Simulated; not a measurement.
All-electron atom: U I in [Rn] 5f3 6d1 7s2. All-electron calculation, scalar-relativistic Kohn-Sham, B86b exchange with PBE correlation, spin-polarised, spherical densities, point nucleus; open shells are filled with parallel spins first (spin-orbit coupling, left out, can overturn this in heavy ions). Program: a radial shooting solver on a logarithmic mesh with Libxc functionals.

Normalised radial functions P(r) = r R(r), r in bohr:

r         7s down    6d up  5f down
0.001216   0.0234   0.0000   0.0000
0.001675   0.0281   0.0000   0.0000
0.002325   0.0330   0.0001   0.0000
0.003201   0.0374   0.0001   0.0000
0.004409   0.0403   0.0003   0.0000
0.006071   0.0399   0.0008   0.0000
0.008361   0.0340   0.0017   0.0001
0.01151    0.0202   0.0039   0.0002
0.01586   -0.0026   0.0084   0.0006
0.02184   -0.0314   0.0176   0.0018
0.03031   -0.0563   0.0349   0.0054
0.04174   -0.0571   0.0621   0.0148
0.05749   -0.0185   0.0965   0.0379
0.07917    0.0484   0.1213   0.0878
0.109      0.0855   0.1029   0.1782
0.1501     0.0277   0.0125   0.3036
0.2068    -0.0887  -0.1179   0.4083
0.2847    -0.1010  -0.1690   0.3820
0.3953     0.0628  -0.0332   0.1253
0.5443     0.1701   0.1930  -0.3008
0.7496     0.0088   0.2620  -0.6978
1.032     -0.2346   0.0420  -0.8608
1.422     -0.2021  -0.3161  -0.7698
1.958      0.1300  -0.5638  -0.5473
2.696      0.4622  -0.5917  -0.3228
3.713      0.5596  -0.4638  -0.1656
5.154      0.4137  -0.2767  -0.0721
7.098      0.1955  -0.1221  -0.0259
9.775      0.0564  -0.0370  -0.0070
13.46      0.0087  -0.0068  -0.0013

7s down: eigenvalue -3.859 eV, 6 radial nodes at r = 0.0154, 0.0632, 0.162, 0.356, 0.757, 1.76 bohr, <r> = 4.16 bohr, 90 % of the charge inside 6.12 bohr. 6d up: eigenvalue -2.691 eV, 3 radial nodes at r = 0.155, 0.415, 1.07 bohr, <r> = 3.19 bohr, 90 % of the charge inside 5.04 bohr. 5f down (empty): eigenvalue -2.249 eV, 1 radial node at r = 0.438 bohr, <r> = 1.53 bohr, 90 % of the charge inside 2.54 bohr.

Timing: the run behind this took 0.54 s of wall time on one thread of Arm Neoverse N1. The host was shared with other jobs.
